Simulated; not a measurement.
Ideal-gas functions of `O[Si]1(F)CO1` at 298.15 K and 1 bar, from a frequency run at PBE0-D4/def2-TZVP.

Molar mass 94.12 g/mol, point group C1 (symmetry number 1), electronic degeneracy 1, moments of inertia 80.379, 123.128, 166.979 u Å². Harmonic wavenumbers (cm⁻¹, unscaled): 195, 258, 307, 335, 348, 641, 744, 785, 819, 858, 1016, 1084, 1113, 1160, 1464, 3109, 3186, 3921.

Use S(trans) = R[1.5 ln M + 2.5 ln T − 1.1517]; rotational temperatures θ = 24.2544 K / I; S(rot) = R[ln(√π/σ · √(T³/θAθBθC)) + 1.5]; for each mode x = 1.438777 ν̃/T, S = R[x/(eˣ − 1) − ln(1 − e⁻ˣ)] and H = RT x/(eˣ − 1); 1 cm⁻¹ = 0.0119627 kJ/mol; R = 8.31446 J/(mol·K).

Question: By hand: the entropy, in J/(mol·K).

Answer: Translation 165.5. Rotation: θ = 0.3018, 0.197, 0.1453 K, giving 108.0. Vibration, mode by mode: 9.12, 7.01, 5.77, 5.17, 4.92, 1.61, 1.08, 0.92, 0.80, 0.69, 0.37, 0.28, 0.25, 0.20, 0.06, 0.00, 0.00, 0.00, in all 38.2. Electronic 0.0. Sum 311.7 J/(mol·K).

Question: By hand: H − E and G − E in kJ/mol, counted from the electronic energy.

Answer: Zero-point energy ½ × 21343 × 0.0119627 = 127.7; thermal vibration 7.3; translation, rotation and pV give 4 RT = 9.9. H − E = 144.9 kJ/mol, and G − E = 144.9 − 298.15 × 311.7/1000 = 52.0 kJ/mol.

Vibration gives 12 % of the entropy. The sum counts one conformer and one mirror image; others add a mixing term.

Wall-clock times of runs on this molecule (8 atoms): PBE0-D4/def2-TZVP relaxation, 34 s; PBE0-D4/def2-TZVP vibrational analysis, 2.4 min. They ran on 2 threads of Arm Neoverse V1. The hosts were shared, and the program was a development build.
